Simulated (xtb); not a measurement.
xtb input (GFN1-xTB):

```bash
xtb mol.xyz --gfn 1 --sp --chrg 0 --uhf 0
```
mol.xyz:
```
3

P     -0.04451031    -0.04178901    -0.47896848
O     -0.07894962     0.02476391     1.00249301
H      1.29925152     0.42872386    -0.83541683
```

Output:

```
           -------------------------------------------------
          |                Calculation Setup                |
           -------------------------------------------------

           -------------------------------------------------
          |                 G F N 1 - x T B                 |
           -------------------------------------------------

        Reference                      10.1021/acs.jctc.7b00118
      * Hamiltonian:
        H0-scaling (s, p, d)           1.850000    2.250000    2.000000
        zeta-weighting                 0.000000
      * Dispersion:
        s8                             2.400000
        a1                             0.630000
        a2                             5.000000
        s9                             0.000000
      * Repulsion:
        kExp                           1.500000
        rExp                           1.000000
      * Coulomb:
        alpha                          2.000000
        third order                    atomic
        anisotropic                    false
      * Halogen bond correction:
        rad-scale                      1.300000
        damping                        0.440000

          ...................................................
          :                      SETUP                      :
          :.................................................:
          :  # basis functions                  16          :
          :  # atomic orbitals                  15          :
          :  # shells                            7          :
          :  # electrons                        12          :
          :  # halogen bonds                     0          :
          :  max. iterations                   250          :
          :  Hamiltonian                  GFN1-xTB          :
          :  restarted?                      false          :
          :  GBSA solvation                  false          :
          :  PC potential                    false          :
          :  electronic temp.          300.0000000     K    :
          :  accuracy                    1.0000000          :
          :  -> integral cutoff          0.2500000E+02      :
          :  -> integral neglect         0.1000000E-07      :
          :  -> SCF convergence          0.1000000E-05 Eh   :
          :  -> wf. convergence          0.2000000E-04 e    :
          :  Broyden damping             0.4000000          :
          :  net charge                          0          :
          :  unpaired electrons                  0          :
          ...................................................

 iter      E             dE          RMSdq      gap      omega  full diag
   1     -7.7827876 -0.778279E+01  0.881E+00    3.53       0.0  T
   2     -7.7380618  0.447258E-01  0.477E+00    2.13       1.0  T
   3     -7.8282555 -0.901938E-01  0.517E+00    3.22       1.0  T
   4     -7.9174686 -0.892131E-01  0.559E-01    2.74       1.0  T
   5     -7.9183917 -0.923124E-03  0.197E-01    2.73       1.0  T
   6     -7.9186058 -0.214025E-03  0.321E-02    2.74       1.8  T
   7     -7.9186095 -0.377464E-05  0.228E-03    2.74      25.3  T
   8     -7.9186096 -0.208988E-07  0.122E-04    2.74     474.7  T
   9     -7.9186096 -0.702913E-10  0.300E-05    2.74    1924.8  T

   *** convergence criteria satisfied after 9 iterations ***

         #    Occupation            Energy/Eh            Energy/eV
      -------------------------------------------------------------
         1        2.0000           -0.8491934             -23.1077
         2        2.0000           -0.7360051             -20.0277
         3        2.0000           -0.6011791             -16.3589
         4        2.0000           -0.5906869             -16.0734
         5        2.0000           -0.5650166             -15.3749
         6        2.0000           -0.4729144             -12.8687 (HOMO)
         7                         -0.3722826             -10.1303 (LUMO)
         8                         -0.2134133              -5.8073
         9                         -0.1716885              -4.6719
        10                         -0.1121122              -3.0507
        11                         -0.0962217              -2.6183
       ...                                ...                  ...
        15                          1.3148956              35.7801
      -------------------------------------------------------------
                  HL-Gap            0.1006319 Eh            2.7383 eV
             Fermi-level           -0.4225985 Eh          -11.4995 eV

 SCC (total)                   0 d,  0 h,  0 min,  0.002 sec
 SCC setup                      ...        0 min,  0.000 sec (  4.096%)
 Dispersion                     ...        0 min,  0.000 sec (  2.705%)
 classical contributions        ...        0 min,  0.000 sec (  1.473%)
 integral evaluation            ...        0 min,  0.000 sec ( 20.737%)
 iterations                     ...        0 min,  0.001 sec ( 44.810%)
 molecular gradient             ...        0 min,  0.000 sec ( 20.297%)
 printout                       ...        0 min,  0.000 sec (  5.425%)

         :::::::::::::::::::::::::::::::::::::::::::::::::::::
         ::                     SUMMARY                     ::
         :::::::::::::::::::::::::::::::::::::::::::::::::::::
         :: total energy              -7.884531235866 Eh    ::
         :: gradient norm              0.016521653707 Eh/a0 ::
         :: HOMO-LUMO gap              2.738332274312 eV    ::
         ::.................................................::
         :: SCC energy                -7.918609563234 Eh    ::
         :: -> electrostatic           0.030014084311 Eh    ::
         :: repulsion energy           0.034498228958 Eh    ::
         :: dispersion energy         -0.000419901589 Eh    ::
         :: halogen bond corr.         0.000000000000 Eh    ::
         :: add. restraining           0.000000000000 Eh    ::
         :: total charge               0.000000000000 e     ::
         :::::::::::::::::::::::::::::::::::::::::::::::::::::

           -------------------------------------------------
          |                Property Printout                |
           -------------------------------------------------

    * Orbital Energies and Occupations

         #    Occupation            Energy/Eh            Energy/eV
      -------------------------------------------------------------
         1        2.0000           -0.8491934             -23.1077
         2        2.0000           -0.7360051             -20.0277
         3        2.0000           -0.6011791             -16.3589
         4        2.0000           -0.5906869             -16.0734
         5        2.0000           -0.5650166             -15.3749
         6        2.0000           -0.4729144             -12.8687 (HOMO)
         7                         -0.3722826             -10.1303 (LUMO)
         8                         -0.2134133              -5.8073
         9                         -0.1716885              -4.6719
        10                         -0.1121122              -3.0507
        11                         -0.0962217              -2.6183
        12                          0.0782490               2.1293
        13                          0.0855281               2.3273
        14                          0.4729709              12.8702
        15                          1.3148956              35.7801
      -------------------------------------------------------------
                  HL-Gap            0.1006319 Eh            2.7383 eV
             Fermi-level           -0.4225985 Eh          -11.4995 eV

  Mulliken/CM5 charges         n(s)   n(p)   n(d)
     1P     0.31838  0.25644   1.810  2.307  0.565
     2O    -0.35228 -0.36635   1.684  4.669  0.000
Note: The following floating-point exceptions are signalling: IEEE_DENORMAL
normal termination of xtb
     3H     0.03391  0.10991   0.966  0.000  0.000

Wiberg/Mayer (AO) data.
largest (>0.10) Wiberg bond orders for each atom

 ---------------------------------------------------------------------------
     #   Z sym  total        # sym  WBO       # sym  WBO       # sym  WBO
 ---------------------------------------------------------------------------
     1  15 P    3.318 --     2 O    2.340     3 H    0.978
     2   8 O    2.370 --     1 P    2.340
     3   1 H    1.008 --     1 P    0.978
 ---------------------------------------------------------------------------

Topologies differ in total number of bonds
Writing topology from bond orders to xtbtopo.mol

 dipole moment from electron density (au)
     X       Y       Z
   0.2795   0.0245  -1.4485  total (Debye):    3.750

           -------------------------------------------------
          | TOTAL ENERGY               -7.884531235866 Eh   |
          | GRADIENT NORM               0.016521653707 Eh/α |
          | HOMO-LUMO GAP               2.738332274312 eV   |
           -------------------------------------------------

------------------------------------------------------------------------
------------------------------------------------------------------------
 total:
 SCF:
```
